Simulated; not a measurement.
Calculated with an electronic-structure code (gas phase, PBE0-D4/def2-TZVP geometries, no zero-point term in ΔE). CBS: MP2 limit from def2 TZ/QZ plus the TZ coupled-cluster correction, frozen cores. This one scheme is used for every species. Functionals use def2-TZVPP. One conformer a species, not always the lowest.

Consider the ligand exchange at the Al–C bond: `B[CH2][AlH][OH]` + `N[SiH3]` → `[OH][AlH][NH][SiH3]` + `BC`.

| level | ΔE (kcal/mol) |
| --- | --- |
| revPBE | -12.7 |
| BHLYP | -17.2 |

Q: What does CCSD(T)/CBS give? (Estimate.)

A: the program gave: -15.7 kcal/mol. The listed levels differ from it by 3.0, -1.5 kcal/mol.

Q: What do rigid-rotor, harmonic-oscillator terms from PBE0-D4/def2-TZVP frequencies (298.15 K, 1 bar) make of the CCSD(T)/CBS value? (Best estimate.)

A: Computed: ΔZPE = -0.3 kcal/mol, ΔH = -16.0 kcal/mol, ΔS = -2 J/(mol·K), ΔG = -15.8 kcal/mol. Modes under 50 cm⁻¹ make the entropy rough.

Largest T1 diagnostic among the species: 0.013.

At CCSD(T), def2-SVP lies −1.1 kcal/mol from the extrapolated value and def2-TZVPP −0.2 kcal/mol. In def2-TZVPP, CCSD(T) changes the Hartree–Fock value by +3.9 kcal/mol (the triples alone add +0.7 kcal/mol) and MP2 changes it by +3.8 kcal/mol.

CCSD(T)/CBS has its own doubt, a few kJ/mol and more with outer-core shells, so smaller differences from it don't rank the levels.

Wall times of runs on species here (7 to 10 atoms): CCSD(T)/def2-SVP single point (4 runs), 0.3 to 2.9 s each; PBE0-D4/def2-TZVP vibrational analysis (4 runs), 15 s to 2.1 min each. They ran on 2 to 4 threads of Arm Neoverse V2 or Intel Xeon at 2.6 GHz (where recorded). Some hosts were shared, and the program was a development build.
